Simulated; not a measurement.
`BBBr` + CH₃OH → `COBBr` + BH₃ at 298.15 K and 1 bar (cleavage of the B–B bond).

Program: an electronic-structure code. Geometries: PBE0-D4/def2-TZVP. ΔE: electronic, gas phase. CCSD(T)/CBS is the MP2 limit (def2-TZVPP, def2-QZVPP) plus CCSD(T) − MP2 in def2-TZVPP, frozen cores. This one scheme is used for every species. For Br outer-core shells are correlated without core-valence functions, which leaves a few kJ/mol of doubt a bond. Scalar relativity is left out up to krypton. Each species was taken in one conformer, which may not be the lowest.

```json
{"species": "`BBBr`", "CCSD(T)/CBS energy (Eh)": "-2624.69394", "H − E (kJ/mol)": "99.7", "S (J/(mol·K))": "292.7"}
{"species": "CH₃OH", "CCSD(T)/CBS energy (Eh)": "-115.61712", "H − E (kJ/mol)": "146.3", "S (J/(mol·K))": "238.2"}
{"species": "`COBBr`", "CCSD(T)/CBS energy (Eh)": "-2713.81497", "H − E (kJ/mol)": "164.5", "S (J/(mol·K))": "314.7"}
{"species": "BH₃", "CCSD(T)/CBS energy (Eh)": "-26.55200", "H − E (kJ/mol)": "78.7", "S (J/(mol·K))": "188.3"}
```

H − E and S are ideal-gas, rigid-rotor, harmonic terms from PBE0-D4/def2-TZVP, for one conformer and one mirror image of each species. 1 Eh = 2625.50 kJ/mol, R = 8.31446 J/(mol·K).

Task: By hand: ΔE, ΔH, ΔS and ΔG.

Result: ΔE = (-2713.81497) + (-26.55200) − (-2624.69394) − (-115.61712) = -0.05591 Eh = -146.8 kJ/mol. Δ(H − E) = 164.5 + 78.7 − 99.7 − 146.3 = -2.8, so ΔH = -149.6 kJ/mol. ΔS = 314.7 + 188.3 − 292.7 − 238.2 = -27.9 J/(mol·K). ΔG = -149.6 − 298.15 × (-27.9)/1000 = -141.3 kJ/mol.

Task: By hand: the equilibrium constant, and the temperature at which ΔG would vanish if ΔH and ΔS stayed fixed.

Result: log₁₀ K = −ΔG/(RT ln 10) = 24.8. ΔG = 0 at ΔH/ΔS = 5362 K, far beyond where these terms or the molecules hold.

ΔH outweighs TΔS. A doubt of 5 kJ/mol in ΔE shifts log₁₀ K by 0.9 here. Other conformers and mirror images would add mixing entropy, several J/(mol·K) or more a flexible species. These are equilibria of isolated gas molecules and say nothing of rates. Largest T1 diagnostic: 0.011 (customary marks: 0.02 for closed shells, 0.045 for open ones).

Wall-clock times of runs on species here (4 to 8 atoms): PBE0-D4/def2-TZVPP single point (4 runs), 0.45 to 1.9 s each; PBE0-D4/def2-TZVP relaxation (4 runs), 2 to 19 s each; MP2/def2-QZVPP single point (2 runs), 9 to 11 s each; CCSD(T)/def2-TZVPP single point (4 runs), 0.85 to 37 s each; PBE0-D4/def2-TZVP vibrational analysis (4 runs), 3.5 to 55 s each; CCSD(T)/def2-QZVPP single point (2 runs), 4.6 to 87 s each. They ran on 2 threads of Arm Neoverse V1 (where recorded). Some hosts were shared, and the program was a development build.
